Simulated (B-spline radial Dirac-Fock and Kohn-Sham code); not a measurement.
**Auger decay of the M4 hole in Md⁶⁺**

System: Md⁶⁺ in the configuration 1s2 2s2 2p6 3s2 3p6 3d10 4s2 4p6 4d10 4f14 5s2 5p6 5d10 5f9 6s2 6p6.

The run's input, task.json:

```json
{"items": [{
  "Z": 101,
  "q": 6,
  "cfg": [[1, 0, 2], [2, 0, 2], [2, 1, 6], [3, 0, 2], [3, 1, 6], [3, 2, 10], [4, 0, 2], [4, 1, 6], [4, 2, 10], [4, 3, 14], [5, 0, 2], [5, 1, 6], [5, 2, 10], [5, 3, 9], [6, 0, 2], [6, 1, 6]],
  "A": 258,
  "rrms": 5.8921,
  "do": ["binding", "quiet", "decay"],
  "holes": ["K", "L1", "L2", "L3", "M1", "M2", "M3", "M4", "M5", "N1", "N2", "N3", "N4", "N5", "N6", "N7"]
}]}
```

Command: `python xray_run.py task.json out`

Calculated with a radial B-spline solver, using a relativistic independent-particle model: LDA orbitals of the hole state, radiative multipoles to third order, Auger rates from the Coulomb interaction with a continuum orbital, Dirac-Fock energies. Kinetic energies are configuration averages from the vacuum level; the two-hole energies are estimated from single-hole states.

```
transition  kinetic energy (eV)  width (meV)  share (%)
   M4-M5O6                149.5          180        4.1
   M4-N1N4               1603.0          121        2.8
   M4-N2N4               1811.5          109        2.5
   M4-N1N6               2092.2         81.9        1.9
   M4-N3N4               2206.0          199        4.5
   M4-N2N6               2297.4         71.5        1.6
   M4-N2N7               2314.5         43.6        1.0
   M4-N4N4               2524.3          189        4.3
   M4-N4N5               2594.3          365        8.3
   M4-N4N6               3018.3          238        5.4
   M4-N4N7               3033.6          277        6.3
   M4-N5N6               3085.5          292        6.7
   M4-N4O3               3366.3         50.4        1.2
   M4-N4O4               3497.6         68.5        1.6
   M4-N6N6               3505.9          290        6.6
   M4-N4O5               3513.2         78.1        1.8
   M4-N6N7               3523.8          824       18.8
   M4-N5O4               3567.2         51.8        1.2
   M4-N6O4               3989.0         37.6        0.9
   M4-N6O5               4004.9         58.7        1.3
   M4-N7O4               4007.7         35.2        0.8
   M4-N6O6               4151.4         45.0        1.0
   M4-N6O7               4154.0         69.8        1.6
   M4-N7O6               4170.2         54.6        1.2
```

The listed channels hold 88 % of the non-radiative rate. Summed by principal shells, of 4.38 eV in all: MNN 73.5 %, MNO 18.8 %, MMO 5.3 %, MOO 1.3 %, MNP 0.8 %, MMP 0.3 %.
